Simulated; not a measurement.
`CN[SiH](N)O` + `[SiH3][SiH2][SiH2][SiH3]` → `N[SiH](O)[SiH2][SiH3]` + `CN[SiH2][SiH3]`  (redistribution)

Program: an electronic-structure code. Geometries: PBE0-D4/def2-TZVP. ΔE: electronic, gas phase. CCSD(T)/CBS is the MP2 limit (def2-TZVPP, def2-QZVPP) plus CCSD(T) − MP2 in def2-TZVPP, frozen cores. Functionals use def2-TZVPP. B3LYP here is the variant with VWN-RPA as its local correlation; programs differ in this. One conformer a species, not always the lowest.

```tsv
level	ΔE (kJ/mol)	difference from CCSD(T)/CBS
r2SCAN-D4	52.2	-0.1
PBE0-D4	51.6	-0.7
ωB97X-V	49.2	-3.1
ωB97M-V	51.4	-0.9
PBE	46.0	-6.3
r2SCAN	51.8	-0.5
B3LYP	44.9	-7.4
HF/def2-TZVPP	47.6	-4.7
MP2/def2-TZVPP	53.5	1.2
SCS-MP2/def2-TZVPP	50.3	-2.0
CCSD/def2-TZVPP	52.4	0.1
CCSD(T)/def2-TZVPP	52.8	0.5
MP2/def2-QZVPP	53.0	0.7
SCS-MP2/def2-QZVPP	49.9	-2.4
HF/CBS(def2)	47.2	-5.1
CCSD/CBS(def2)	51.9	-0.4
CCSD(T)/CBS	52.3	0
```

Largest T1 diagnostic among the species: 0.014.

From PBE to PBE0 (25 % exact exchange), in def2-TZVPP and without D4, ΔE moves by +4.0 kJ/mol. In def2-TZVPP, CCSD(T) changes the Hartree–Fock value by +5.2 kJ/mol (the triples alone add +0.4 kJ/mol) and MP2 changes it by +5.9 kJ/mol.

CCSD(T)/CBS has its own doubt, a few kJ/mol and more with outer-core shells, so smaller differences from it don't rank the levels.

Wall-clock times of runs on species here: CCSD(T)/def2-TZVPP single point (4 runs), 11 s to 10 min each. They ran on 2 to 4 threads of various AMD EPYC and Arm Neoverse processors (where recorded), plus one NVIDIA H100 GPU for one of the runs. Some shared hosts and GPUs; development build.
